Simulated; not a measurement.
Values are calculated unless marked as measured or tabulated.
Species: Cf65+. Configuration: [Ar] 3d10 4s2 4p3. Code: a radial shooting solver on a logarithmic mesh with Libxc functionals. Model: Dirac Kohn-Sham, PBE, spin-unpolarised, spherical densities, point nucleus; open shells are shared between the two j in proportion to 2j + 1.

Normalised radial functions P(r) = r R(r) (large component), r in bohr:

r          3d5/2    4p3/2
0.001487  0.0002   0.0191
0.00189   0.0005   0.0293
0.002384  0.0009   0.0441
0.00303   0.0019   0.0668
0.003821  0.0036   0.0989
0.004858  0.0070   0.1469
0.006176  0.0135   0.2149
0.007788  0.0252   0.3047
0.009901  0.0475   0.4267
0.01249   0.0861   0.5730
0.01587   0.1560   0.7445
0.02018   0.2751   0.9115
0.02545   0.4608   1.0221
0.03235   0.7533   1.0109
0.0408    1.1519   0.7969
0.05186   1.6752   0.3090
0.06593   2.2454  -0.4047
0.08315   2.7083  -1.0988
0.1057    2.9087  -1.4344
0.1333    2.6922  -1.0313
0.1695    2.0594   0.1567
0.2137    1.2678   1.5065
0.2717    0.5721   2.2385
0.3454    0.1767   1.8912
0.4356    0.0359   1.0156
0.5537    0.0038   0.3181
0.6983    0.0002   0.0571
0.8877    0.0000   0.0045

3d5/2: eigenvalue -8085.0 eV, 0 radial nodes, <r> = 0.126 bohr, 90 % of the charge inside 0.194 bohr. 4p3/2: eigenvalue -4543.2 eV, 2 radial nodes at r = 0.0579, 0.165 bohr, <r> = 0.282 bohr, 90 % of the charge inside 0.402 bohr.

Run time: the run behind this took 0.1 s (wall time) on one thread (processor not recorded).
